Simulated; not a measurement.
Species: the palladium ion Pd11+. Configuration: [Ar] 3d(3/2: 4, 5/2: 5) 4s2 4p6 (not the ground configuration). Method: Dirac Kohn-Sham, BLYP, spin-unpolarised, spherical densities, finite nucleus; Fermi nuclear charge, rms radius 4.5318 fm; computed with a radial shooting solver on a logarithmic mesh with Libxc functionals.

Spin-orbit splittings of the eigenvalues, e(l+1/2) - e(l-1/2), with zeta = 2 splitting/(2l+1) and mean radii in bohr:

shell  occ.  splitting (eV)  zeta (eV)  <r> j=l-1/2  <r> j=l+1/2
2p        6           159.5      106.3       0.1171       0.1220
3p        6           28.67      19.11       0.3663       0.3767
3d        9           5.820      2.328       0.3473       0.3506
4p        6           6.157      4.104       0.8925       0.9118

Run time: the calculation behind this took 0.13 s on one thread (processor not recorded).
